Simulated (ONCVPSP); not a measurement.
## Pseudopotential generation for dysprosium: ONCV, PBEsol, scalar-relativistic.

Input for ONCVPSP 4.0.1:

```
# ATOM AND REFERENCE CONFIGURATION
# atsym  z   nc   nv     iexc    psfile
  Dy 66.00   11    2  -116133      upf
#
#   n    l    f
    1    0    2.00
    2    0    2.00
    2    1    6.00
    3    0    2.00
    3    1    6.00
    3    2   10.00
    4    0    2.00
    4    1    6.00
    4    2   10.00
    5    0    2.00
    5    1    6.00
    4    3   10.00
    6    0    2.00
#
# PSEUDOPOTENTIAL AND OPTIMIZATION
# lmax
    3
#
#   l,   rc,      ep,       ncon, nbas, qcut
    0    1.50    0.00    4    8    4.90
    1    2.10    0.08    4    7    3.20
    2    1.30    0.15    3    7    6.90
    3    1.40    0.00    3    8   12.90
#
# LOCAL POTENTIAL
# lloc, lpopt,  rc(5),   dvloc0
    4    5    1.20    4.00
#
# VANDERBILT-KLEINMAN-BYLANDER PROJECTORs
# l, nproj, debl
    0    2    1.30
    1    1    3.90
    2    1    3.60
    3    2    0.60
#
# MODEL CORE CHARGE
# icmod, fcfact, rcfact
    2    0.60    0.75
#
# LOG DERIVATIVE ANALYSIS
# epsh1, epsh2, depsh
   -2.00    5.00    0.02
#
# OUTPUT GRID
# rlmax, drl
    6.00    0.01
#
# TEST CONFIGURATIONS
# ncnf
    4
# nvcnf
#   n    l    f
    2
    4    3   10.00
    6    0    1.00
#
    2
    4    3   10.00
    6    0    0.00
#
    2
    4    3    9.00
    6    0    0.00
#
    3
    4    3   10.00
    6    0    1.50
    5    2    0.50
#
```

Command:

```bash
oncvpsp.x < Dy.dat > Dy.out
```

Output (shortened: citation, most of the input echo, consistency checks and plot data are left out):

```
ONCVPSP  (Optimized Norm-Conservinng Vanderbilt PSeudopotential)
scalar-relativistic version 4.0.1

LXC   Exchange
LXC     Perdew, Burke & Ernzerhof SOL (GGA)
LXC   Correlation
LXC     Perdew, Burke & Ernzerhof SOL (GGA)

sratom123: lschfb convergence ERROR n,l,iter=   4   3   4
```

The run stopped because the all-electron bound-state solver failed for one shell.

The run took about 0.06 s on one core of a shared server CPU.
